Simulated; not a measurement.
`[SiH3][O][GeH2][O][SiH3]` + `[OH][Zn][O][SiH3]` → `[SiH3][O][Zn][O][SiH3]` + `[OH][GeH2][O][SiH3]`  (ligand exchange at the Si–O bond)

Isolated molecules relaxed with PBE0-D4/def2-TZVP; ΔE leaves out vibrations. CCSD(T)/CBS is the MP2 limit (def2-TZVPP, def2-QZVPP) plus CCSD(T) − MP2 in def2-TZVPP, frozen cores. DFT in def2-TZVPP. B3LYP here is the variant with VWN-RPA as its local correlation; programs differ in this. For Ge outer-core shells are correlated without core-valence functions, which leaves a few kJ/mol of doubt a bond. Scalar relativity is left out up to krypton. One conformer a species, not always the lowest.

| level | ΔE (kJ/mol) | difference from CCSD(T)/CBS |
| --- | --- | --- |
| PBE-D4 | -2.4 | 3.3 |
| r2SCAN-D4 | -5.7 | 0.0 |
| PBE0-D4 | -5.1 | 0.6 |
| B3LYP-D4 | -3.0 | 2.7 |
| ωB97X-V | -6.2 | -0.5 |
| PBE | -5.6 | 0.1 |
| HF/def2-TZVPP | -14.0 | -8.3 |
| MP2/def2-TZVPP | -6.4 | -0.7 |
| SCS-MP2/def2-TZVPP | -7.6 | -1.9 |
| CCSD/def2-TZVPP | -8.0 | -2.3 |
| HF/def2-QZVPP | -13.6 | -7.9 |
| MP2/def2-QZVPP | -5.6 | 0.1 |
| SCS-MP2/def2-QZVPP | -6.9 | -1.2 |
| HF/CBS(def2) | -13.6 | -7.9 |
| MP2/CBS(def2) | -5.1 | 0.6 |
| CCSD/CBS(def2) | -6.7 | -1.0 |
| CCSD(T)/CBS | -5.7 | 0 |

Largest T1 diagnostic among the species: 0.016.

The D4 term adds +5.1 kJ/mol with B3LYP and +3.1 kJ/mol with PBE0; it sums over pairs of atoms, weighted by their polarisabilities, and B3LYP, whose exchange is more repulsive, gets the larger term. In def2-TZVPP, CCSD(T) changes the Hartree–Fock value by +7.0 kJ/mol (the triples alone add +1.0 kJ/mol) and MP2 by +7.6 kJ/mol.

Wall-clock times of runs on species here (8 to 13 atoms): PBE-D4/def2-TZVPP single point (4 runs), 1.6 to 7.5 s each on 2 to 8 threads, plus one NVIDIA H100 GPU for one of the runs; CCSD(T)/def2-TZVPP single point (2 runs), 2.5 to 3.6 min each on 4 to 8 threads. They ran on various AMD EPYC and Arm Neoverse processors. The hosts and some GPUs were shared, and the program was a development build.
